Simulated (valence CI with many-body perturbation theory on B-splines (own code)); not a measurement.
Energy levels of Lr⁶³⁺

Computed by relativistic CI+MBPT: four valence electrons over a frozen Dirac-Fock core [Kr], a basis of 9 s, 9 p, 10 d, 8 f, 5 g, 3 h, 1 i functions for each j, with the one-electron correlation potential Σ1, the two-electron term Σ2, the three-electron term Σ3, Breit, model QED; selected CI, second order for the rest (own B-spline code, finite nucleus).

No measured spectrum was set against this ion. As an estimate, large intervals hold to a few tenths of a per cent, small ones and those within an open d or f shell to about a per cent. The list stops below the first excitations out of the core. Only levels of the ground parity were solved; by the run's estimate the other parity begins above the list, which can be wrong where configurations are misplaced.

Levels 1 to 15 of 15, with energies above the lowest level, (4d3/2^4) J=0. "Leading %" is the weight of the configuration and term that name the level; weights of strongly mixed levels are sums over their largest components and can fall short. In the jj column 3d3/2^4 stands for four electrons in 3d with j = 3/2.

| No. | Configuration | Term | J | E (cm⁻¹) | Leading % | Second component | Leading jj |
| --- | --- | --- | --- | --- | --- | --- | --- |
| 1 | 4d4 | 3P | 0 | 0 | 62 | 22 % 4d4 5D | 4d3/2^4 (100 %) |
| 2 | 4d4 | 5D | 1 | 791510 | 52 | 48 % 4d4 3P | 4d3/2^3 4d5/2 (100 %) |
| 3 | 4d4 | 1G | 4 | 854700 | 27 | 27 % 4d4 3F | 4d3/2^3 4d5/2 (100 %) |
| 4 | 4d4 | 5D | 2 | 874090 | 22 | 22 % 4d4 1D | 4d3/2^3 4d5/2 (99 %) |
| 5 | 4d4 | 3F | 3 | 888110 | 32 | 20 % 4d4 3G | 4d3/2^3 4d5/2 (99 %) |
| 6 | 4d4 | 5D | 2 | 1623600 | 62 | 15 % 4d4 3P | 4d3/2^2 4d5/2^2 (99 %) |
| 7 | 4d4 | 5D | 0 | 1627700 | 68 | 25 % 4d4 1S | 4d3/2^2 4d5/2^2 (100 %) |
| 8 | 4d4 | 3H | 4 | 1645600 | 41 | 30 % 4d4 5D | 4d3/2^2 4d5/2^2 (100 %) |
| 9 | 4d4 | 5D | 3 | 1653200 | 47 | 25 % 4d4 3G | 4d3/2^2 4d5/2^2 (99 %) |
| 10 | 4d4 | 3H | 5 | 1672600 | 65 | 35 % 4d4 3G | 4d3/2^2 4d5/2^2 (100 %) |
| 11 | 4d4 | 1I | 6 | 1690400 | 57 | 43 % 4d4 3H | 4d3/2^2 4d5/2^2 (100 %) |
| 12 | 4d4 | 3D | 1 | 1699900 | 47 | 37 % 4d4 3P | 4d3/2^2 4d5/2^2 (99 %) |
| 13 | 4d4 | 3F | 3 | 1709900 | 45 | 25 % 4d4 3G | 4d3/2^2 4d5/2^2 (100 %) |
| 14 | 4d4 | 3G | 4 | 1719100 | 49 | 42 % 4d4 1G | 4d3/2^2 4d5/2^2 (100 %) |
| 15 | 4d4 | 3F | 2 | 1726500 | 35 | 29 % 4d4 3P | 4d3/2^2 4d5/2^2 (99 %) |

The ionisation energy to 4d3 2D_3/2 of the next ion comes out as 4362.3 eV (NIST: 4360 ± 19 eV (theoretical)). All 15 levels together are meant to be complete up to 1780800 cm⁻¹.

Time and hardware: the run behind this took 90 s of wall time on one thread of Intel Xeon 6975P-C (Granite Rapids). The host was shared with other jobs, which can slow a run.
